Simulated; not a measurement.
Results of a calculation; reference values are marked as such.
Neutral darmstadtium inside a hard spherical wall (all orbitals vanish at R), configuration held at [Rn] 5f14 6d9 7s1 and not refilled when levels cross. Level of theory: scalar-relativistic Kohn-Sham, PBE, spin-polarised, spherical densities, finite nucleus; open shells are filled with parallel spins first (spin-orbit coupling, left out, can overturn this in heavy ions); Fermi nuclear charge, rms radius 6.05 fm (estimated from 0.836 A^(1/3) + 0.57 fm) (a radial shooting solver on a logarithmic mesh with Libxc functionals). Eigenvalues in eV for spin up, with the zero of energy where the potential of the charges vanishes at infinity; a dash marks a level that is unbound or too diffuse for the functional's potential to be trusted. A positive occupied level is held by the wall or, in an anion where self-interaction has pushed it up, behind a barrier. The pressure on the wall is -dE/dV.

R (bohr)	E (hartree)	kinetic (hartree)	e(5f)	e(6p)	e(7s)	e(6d)	e(7p, empty)	e(7d, empty)	pressure (GPa)
free	-44674.3138	58205.163	-55.722	-52.883	-8.415	-6.107	-	-	0
12	-44674.3138	58205.163	-55.721	-52.882	-8.415	-6.106	-1.027	2.071	0.000111
10	-44674.3137	58205.164	-55.714	-52.875	-8.409	-6.100	-0.932	2.942	0.00251
8	-44674.3125	58205.176	-55.637	-52.801	-8.352	-6.034	-0.561	4.876	0.0642
7	-44674.3086	58205.210	-55.463	-52.632	-8.217	-5.887	-0.040	6.823	0.346
6	-44674.2925	58205.331	-54.950	-52.140	-7.802	-5.456	1.124	10.287	1.99
2	-44654.2788	58289.015	12.835	10.040	123.04	72.886	189.88	266.41	29500
1.5	-44592.1464	58523.892	100.35	119.83	383.23	218.42	506.94	626.83	270000

Timing: 8 timed runs behind this took 0.31 to 0.38 s of wall time each (median 0.35 s), on one thread (processor not recorded).
